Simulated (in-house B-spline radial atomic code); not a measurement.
Radial electron density of Pa VI (Pa5+), [Xe] 4f14 5d10 6s2 6p6. Level of theory: scalar-relativistic (X2C) BP86, spin-polarised, spherical fractional occupations, Fermi nucleus of rms radius 5.69952 fm; calculated with a B-spline radial code for spherical atoms.

One-electron X2C: radii and densities carry no picture-change correction, so inner-shell <1/r> comes out high (for 1s by about 2 % at Z = 33, 5 % at 54, 10 % at 75, 30 % at 118) and <r> low.

Columns: r (bohr), 4πr²n(r) (electrons per bohr), bar.

```
 0.00022    5.955 #
0.000273    7.823 ##
0.000339    10.21 ###
0.000422    13.29 ###
0.000524    17.15 ####
0.000651    22.01 #####
0.000809    28.08 #######
 0.00101    35.75 #########
 0.00125    44.68 ###########
 0.00155    55.39 ##############
 0.00193    68.05 #################
  0.0024    82.14 ####################
 0.00298    97.06 ########################
  0.0037    111.9 ############################
  0.0046    125.3 ###############################
 0.00572    135.2 #################################
 0.00711    139.7 ###################################
 0.00883    137.8 ##################################
   0.011      130 ################################
  0.0136    120.4 ##############################
  0.0169    114.5 ############################
  0.0211    119.8 ##############################
  0.0262    138.3 ##################################
  0.0325    162.7 ########################################
  0.0404    177.9 ############################################
  0.0502    171.2 ##########################################
  0.0624    149.6 #####################################
  0.0775    139.7 ###################################
  0.0963    155.5 ######################################
    0.12    170.8 ##########################################
   0.149    149.8 #####################################
   0.185    111.6 ############################
    0.23    105.4 ##########################
   0.285    121.3 ##############################
   0.355    107.8 ###########################
   0.441    67.99 #################
   0.548     43.6 ###########
   0.681    37.31 #########
   0.846    28.62 #######
    1.05    17.55 ####
    1.31    11.34 ###
    1.62    8.075 ##
    2.02    4.312 #
    2.51    1.422 
    3.11   0.2617 
    3.87  0.02274 
    4.81 0.0008819 
    5.98 1.09e-05
```

On this grid the curve has 4 maxima, near 0.00711, 0.0404, 0.12, 0.285 bohr.

The 6p up radial function P(r) = rR(r), positive near the nucleus:

```
r (bohr)         P
0.000422  0.001069
0.000651  0.001901
 0.00101   0.00346
 0.00155  0.006295
  0.0024   0.01172
  0.0037   0.02171
 0.00572   0.03985
 0.00883   0.07039
  0.0136    0.1153
  0.0211    0.1655
  0.0325    0.1785
  0.0502   0.08186
  0.0775   -0.1358
    0.12   -0.2357
   0.185   0.08012
   0.285    0.3375
   0.441   -0.1805
   0.681    -0.469
    1.05     0.381
    1.62    0.9269
    2.51    0.4585
    3.87   0.06057
    5.98  0.001345
```

The calculation behind this took 0.61 s of wall time on one thread (processor not recorded).
